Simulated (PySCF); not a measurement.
## A survey of 29Si NMR shifts

[PySCF: GFN2-xTB geometry; shielding tensors at PBE0/pcSseg-1 (GIAO); fast rotation and ring inversion assumed for equivalent nuclei; no relativistic terms; one computed conformer; in vacuum]

Shieldings were converted by a linear fit to measured shifts: 29Si: δ = 279.94 − 0.822σ (rms 8.9 ppm, 72 shifts, 25.8 ppm with the 6 outliers that the fit left out vs TMS, solution or neat liquid). A few per cent of atoms miss by over 2 rms, more outside the fitted compound classes.

Q: Give the 29Si shifts of `C/C([SiH3])=C(/Cl)CC(Cl)Cl`.

A: 
```csv
compound,environment,δ (ppm)
C/C([SiH3])=C(/Cl)CC(Cl)Cl,"silicon bonded to C, 3 H",-64.0
```

Q: Match the shifts -16.7, -25.8, -35.9, -59.5, -68.1, -89.0 ppm to `CCC#C[SiH]1CCC1`, `[SiH3]C[C@H]1C=N1`, `C#C[C@](C)(C=C)[SiH2]C`, `CN(C)[SiH](C)N(C)C`, `CC/C=C/CC#C[SiH3]`, `CC[SiH2]C#N`.

A: -16.7: CN(C)[SiH](C)N(C)C (silicon bonded to C, 2 N, H); -25.8: C#C[C@](C)(C=C)[SiH2]C (silicon bonded to 2 C, 2 H); -35.9: CCC#C[SiH]1CCC1 (silicon bonded to 3 C, H, in a 4-membered ring); -59.5: CC[SiH2]C#N (silicon bonded to 2 C, 2 H); -68.1: [SiH3]C[C@H]1C=N1 (silicon bonded to C, 3 H); -89.0: CC/C=C/CC#C[SiH3] (silicon bonded to C, 3 H).

Time and hardware: 7 timed runs behind this (PBE0/pcSseg-1 NMR shielding; inputs of 12 to 24 atoms) took 19 to 94 s of wall time each (median 43 s), on one thread of various Arm Neoverse processors (where recorded). Some hosts were shared, so the times are rough.
